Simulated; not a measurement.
Consider the cleavage of the Si–Al bond: `[CH3][AlH][SiH2][AlH2]` + PH₃ → `[AlH2][SiH2]P` + `[CH3][AlH2]`.

Isolated molecules relaxed with PBE0-D4/def2-TZVP; ΔE leaves out vibrations. CBS: MP2 limit from def2 TZ/QZ plus the TZ coupled-cluster correction, frozen cores. This one scheme is used for every species. Functionals use def2-TZVPP. B3LYP here is the variant with VWN-RPA as its local correlation; programs differ in this. Each species was taken in one conformer, which may not be the lowest.

`[CH3][AlH][SiH2][AlH2]`:

Z-matrix (Å, degrees):
```
C
Al 1 1.953
H 1 1.092 2 113.5
H 1 1.095 2 110.5 3 -121.6
H 1 1.096 2 110.2 3 121.3
Si 2 2.448 1 121.2 3 -3.9
H 2 1.593 1 119.5 3 179.5
Al 6 2.438 2 111.0 1 -86.4
H 6 1.496 2 109.0 1 33.2
H 6 1.494 2 110.5 1 151.5
H 8 1.590 6 121.1 2 -92.9
H 8 1.591 6 120.0 2 83.2
```

PH₃:

Cartesian coordinates in Å:
```
P -0.268 0.072 -0.510
H 0.693 -0.947 -0.278
H -0.963 -0.201 0.697
H 0.538 1.076 0.090
```

`[AlH2][SiH2]P`:

```xyz
9

Al    1.915    0.149    0.605
Si   -0.524    0.381    0.443
P    -1.345   -1.232   -0.924
H     2.539   -1.266    0.964
H     2.882    1.382    0.346
H    -0.961    1.746    0.029
H    -1.139    0.115    1.778
H    -2.597   -0.596   -1.139
H    -0.770   -0.680   -2.101
```

`[CH3][AlH2]`:

```xyz
7

C    -0.634    0.191   -0.602
Al    0.770   -0.218    0.688
H    -0.576   -0.431   -1.498
H    -1.615   -0.001   -0.149
H    -0.631    1.241   -0.906
H     1.398   -1.677    0.767
H     1.287    0.893    1.701
```

| level | ΔE (kJ/mol) | difference from CCSD(T)/CBS |
| --- | --- | --- |
| PBE-D4 | 10.6 | 7.3 |
| r2SCAN-D4 | 7.3 | 4.0 |
| PBE0-D4 | 7.6 | 4.3 |
| B3LYP-D4 | 2.5 | -0.8 |
| ωB97X-V | 1.5 | -1.8 |
| ωB97M-V | -0.3 | -3.6 |
| B2PLYP | 2.6 | -0.7 |
| PBE | 11.7 | 8.4 |
| r2SCAN | 7.3 | 4.0 |
| PBE0 | 8.3 | 5.0 |
| B3LYP | 4.5 | 1.2 |
| HF/def2-TZVPP | -3.8 | -7.1 |
| MP2/def2-TZVPP | -0.4 | -3.7 |
| SCS-MP2/def2-TZVPP | -0.8 | -4.1 |
| CCSD/def2-TZVPP | 5.6 | 2.3 |
| CCSD(T)/def2-TZVPP | 6.7 | 3.4 |
| HF/def2-QZVPP | -4.3 | -7.6 |
| MP2/def2-QZVPP | -2.5 | -5.8 |
| SCS-MP2/def2-QZVPP | -2.9 | -6.2 |
| HF/CBS(def2) | -4.4 | -7.7 |
| MP2/CBS(def2) | -3.8 | -7.1 |
| CCSD/CBS(def2) | 2.2 | -1.1 |
| CCSD(T)/CBS | 3.3 | 0 |

Largest T1 diagnostic among the species: 0.014.

From PBE to PBE0 (25 % exact exchange), in def2-TZVPP and without D4, ΔE moves by −3.4 kJ/mol. In def2-TZVPP, CCSD(T) changes the Hartree–Fock value by +10.5 kJ/mol (the triples alone add +1.1 kJ/mol) and MP2 changes it by +3.4 kJ/mol.

CCSD(T)/CBS has its own doubt, a few kJ/mol and more with outer-core shells, so smaller differences from it don't rank the levels.

Wall-clock times of runs on species here (4 to 12 atoms): PBE-D4/def2-TZVPP single point (4 runs), 0.7 to 2.2 s each on 2 to 4 threads; B3LYP-D4/def2-TZVPP single point (4 runs), 0.85 to 4.3 s each on 2 to 4 threads; B97M-V/def2-TZVPP single point (3 runs), 2.4 to 5.5 s each on 2 threads; PBE0-D4/def2-TZVP relaxation (4 runs), 2.5 to 24 s each on 2 to 4 threads; CCSD(T)/def2-TZVPP single point (4 runs), 1 to 75 s each on 2 to 4 threads; CCSD(T)/def2-QZVPP single point (2 runs), 10 s to 6.2 min each on 2 threads. They ran on Arm Neoverse V2 or Intel Xeon Platinum 8581C (where recorded). Some hosts were shared, so the times are rough. The program was a development build.
